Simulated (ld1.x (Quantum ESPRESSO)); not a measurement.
# What one change does to a pseudopotential (berkelium (Bk), TM)

* Element: berkelium (Bk)
* Generator: ld1.x (Quantum ESPRESSO) 7.5
* Type: norm-conserving Troullier–Martins (Kleinman–Bylander form)
* Functional: LDA (PZ)
* Relativity: scalar-relativistic
* Frozen core: [Rn]
* Valence charge: 11
* Reference configuration: 5f9 6d0 7s2 7p0
* Partial waves: 7s (bound): rc 2.45 bohr; 7p (bound, empty): rc 3.85 bohr; 6d (bound, empty): rc 2.60 bohr; 5f (bound): rc 1.55 bohr
* Local potential: the f channel
* Core correction: a·sin(br)/r model core inside 1.35 bohr

All-electron outer shells of the reference configuration (LDA (PZ), scalar-relativistic, ld1.x):

| shell | level (eV) | outermost node (bohr) | outermost maximum (bohr) |
| --- | --- | --- | --- |
| 6s | -54.72 | 0.70 | 1.21 |
| 6p | -23.93 | 0.80 | 1.47 |
| 7s | -4.14 | 1.59 | 3.28 |
| 5f | -3.73 | 0.39 | 0.89 |
| 6d | -1.08 | 0.96 | 2.43 |
| 7p | -0.95 | 2.08 | 5.08 |

Change: local potential the s channel.

Cutoffs: the cutoffs (Ry, on a coarse ladder) from which the occupation-weighted sum of valence levels, in a spherical-Bessel basis at the reference potential, stays within 10 and 1 mRy of its value at 400 Ry; they do not see the model core or the augmentation charge, which bear on the density cutoff. Errors are all-electron minus pseudo energies relative to the spin-unpolarised reference configuration.

Q: How do hardness, ghosts and transferability respond?

A: The potential gets neither clearly harder nor softer (120 Ry and 160 Ry → 120 Ry and 180 Ry); the bound ghost in d, p, s disappears; of the 9 tests that both files solve, the error grows in 2 and shrinks in 2 by more than 15 % and 0.3 meV (median size 324.7 → 412.5 meV); the range in which the f phases agree narrows (upper end 3.0 → 0.4). In the separable form a ghost depends on how the local part lies against the semilocal potential of the channel, so the choice of the local part can create or remove one.

| quantity | base | changed |
| --- | --- | --- |
| cutoff, loose | 120 Ry | 120 Ry |
| cutoff, tight | 160 Ry | 180 Ry |
| bound ghosts | s, p, d | none |
| error for 5f9 6d0 7s1 7p0, meV [ΔE 6.79 eV] | -13 | -11 |
| error for 5f9 6d0 7s0 7p0, meV [ΔE 19.23 eV] | -86 | -88 |
| error for 5f8 6d0 7s0 7p0, meV [ΔE 44.08 eV] | -993 | -1506 |
| error for 5f9 6d0 7s1.5 7p0, meV [ΔE 2.72 eV] | -3.6 | -3.0 |
| error for 5f10 6d0 7s0 7p0, meV [ΔE 7.57 eV] | -325 | -623 |
| error for 5f9 6d0.5 7s1.5 7p0, meV [ΔE 1.53 eV] | -2.7 | -2.7 |
| error for 5f8 6d0 7s2 7p0, meV [ΔE 9.50 eV] | -422 | -413 |
| error for 5f9 6d0 7s2 7p0 (spin-polarised), meV [ΔE -3.06 eV] | +1456 | +1401 |
| error for 5f9 6d0 7s1 7p0 (spin-polarised), meV [ΔE 3.40 eV] | +1445 | +1400 |
| s: phases at 4.18 bohr within 0.05 rad from the reference energy up to (Ry; the scan ends near 5) | 1.0 | 0.5 |
| p: phases at 4.18 bohr within 0.05 rad from the reference energy up to (Ry; the scan ends near 5) | 1.3 | 1.2 |
| d: phases at 4.18 bohr within 0.05 rad from the reference energy up to (Ry; the scan ends near 5) | 1.1 | 1.0 |
| f: phases at 4.18 bohr within 0.05 rad from the reference energy up to (Ry; the scan ends near 5) | 3.0 | 0.4 |

Changed file: These tests converged, but a pseudo level misses the all-electron one widely, so the file describes the atom poorly there or has found another state: 5f8 6d0 7s0 7p0: 5f by 2.8 eV (a node warning on the way). A true bound ghost makes a file unfit for plane-wave use even where its test errors are small: the radial tests pick states by their node count and pass the ghost by.

Timing: of two timed runs behind this, the shorter needed 3.1 s of wall time and the longer 3.2 s, on one thread (processor not recorded).
